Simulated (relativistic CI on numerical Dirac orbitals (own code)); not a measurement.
# Slater and spin-orbit integrals, Ac¹⁸⁺

Computed by Dirac-Coulomb-Breit CI, orbitals from a KLI potential per configuration, model QED (radiative potential, 1s self-energy scaled to tabulated hydrogen-like ionisation energies), unscaled Slater integrals (own radial code, finite nucleus).

Slater integrals F^k, G^k are unscaled and averaged over j, outside the closed core [Kr] 4d10 4f14; ζ comes from projecting the Hamiltonian with its Breit term on Σ l·s of the shell.

- 5s²5p⁶5d³: F^2(5d,5d) = 124060, F^4(5d,5d) = 85569, ζ(5d) = 25611 cm⁻¹; <r>(5d) = 0.8495, <r^2>(5d) = 0.8098 (bohr units).
- 5s²5p⁶5d²5f: F^2(5d,5d) = 124110, F^4(5d,5d) = 85583, ζ(5d) = 25813, F^2(5d,5f) = 110180, F^4(5d,5f) = 74464, G^1(5d,5f) = 135510, G^3(5d,5f) = 86207, G^5(5d,5f) = 62658, ζ(5f) = 3227.3 cm⁻¹; <r>(5d) = 0.8486, <r^2>(5d) = 0.8084, <r>(5f) = 0.989, <r^2>(5f) = 1.107 (bohr units).
- 5s²5p⁵5d⁴: ζ(5p) = 259150, F^2(5d,5d) = 124190, F^4(5d,5d) = 85656, F^2(5p,5d) = 129160, G^1(5p,5d) = 160040, G^3(5p,5d) = 102050, ζ(5d) = 25794 cm⁻¹; <r>(5p) = 0.7554, <r^2>(5p) = 0.6382, <r>(5d) = 0.8484, <r^2>(5d) = 0.8077 (bohr units).

(1) Give the Racah parameters of the d shell in 5s²5p⁶5d³.

In this model ζ of a weakly bound d, f or g electron outside closed shells comes out too small, for d by up to a factor of two or three and at times with the wrong sign; that of an outer p electron is too small as well.

Averages of the first 10 configurations, taken without configuration mixing, which lowers the lowest level and can move excited configurations by several eV; other configurations of the list can lie among them:

```json
{"Configuration": "5s²5p⁶5d³", "Parity": "even", "States": "120", "Average energy above the lowest level (eV)": "16.2"}
{"Configuration": "5s²5p⁶5d²5f", "Parity": "odd", "States": "630", "Average energy above the lowest level (eV)": "128.4"}
{"Configuration": "5s²5p⁵5d⁴", "Parity": "odd", "States": "1260", "Average energy above the lowest level (eV)": "129.7"}
{"Configuration": "5s²5p⁶5d²6s", "Parity": "even", "States": "90", "Average energy above the lowest level (eV)": "109.3"}
{"Configuration": "5s²5p⁶5d²5g", "Parity": "even", "States": "810", "Average energy above the lowest level (eV)": "217.4"}
{"Configuration": "5s5p⁶5d⁴", "Parity": "even", "States": "420", "Average energy above the lowest level (eV)": "226.4"}
{"Configuration": "5s²5p⁶5d²6p", "Parity": "odd", "States": "270", "Average energy above the lowest level (eV)": "145.6"}
{"Configuration": "5s²5p⁶5d5f6s", "Parity": "odd", "States": "280", "Average energy above the lowest level (eV)": "223.0"}
{"Configuration": "5s²5p⁶5d6s6p", "Parity": "odd", "States": "120", "Average energy above the lowest level (eV)": "240.3"}
{"Configuration": "5s²5p⁶5d²6d", "Parity": "even", "States": "450", "Average energy above the lowest level (eV)": "192.1"}
```

Results:

(1) B = F²/49 − 5F⁴/441 = 1562 cm⁻¹ and C = 35F⁴/441 = 6791 cm⁻¹.

The run behind this took 4.9 s (wall time) on one thread of Arm Neoverse N1. The host was shared, so the time is rough.
